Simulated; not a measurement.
Results of a calculation; reference values are marked as such.
Kinetic energies: the exact non-interacting value of the Kohn-Sham orbitals and orbital-free approximations, as 100 (|E| - |E exact|)/|E exact|, negative where the magnitude is too small. Species: Ar [Ar]; Be [He] 2s2; Ra2+ [Rn]. Code: a radial shooting solver on a logarithmic mesh with Libxc functionals. Model: non-relativistic Kohn-Sham, exchange-only LDA, spin-polarised, spherical densities, point nucleus. Every spin shell is full or empty, so the densities are truly spherical. Functionals are evaluated on that one density, not self-consistently.

| functional | Ar | Be | Ra2+ |
|---|---|---|---|
| exact (hartree) | 524.517 | 14.2233 | 23079.0 |
| Thomas-Fermi | -7.07 | -10.24 | -4.46 |
| von Weizsacker | -41.66 | -6.44 | -65.74 |
| TF + vW | +51.27 | +83.31 | +29.80 |
| TF + vW/9 | -0.58 | +0.15 | -0.66 |
| TF + vW/5 | +4.60 | +8.47 | +2.39 |
| LC94 | +0.14 | +0.11 | +0.04 |
| revAPBEK | +0.59 | +0.95 | +0.19 |
| Perdew 92 | -0.57 | +0.17 | -0.65 |
| Thakkar | -0.12 | +0.36 | -0.79 |
| Pearson | -1.43 | -4.17 | -0.80 |
| PG1 | +23.37 | +46.88 | +11.95 |
| Ernzerhof | -0.02 | +2.25 | -0.46 |

Timing: 3 timed runs behind this took 0.12 to 0.42 s of wall time each, on one thread (processor not recorded).
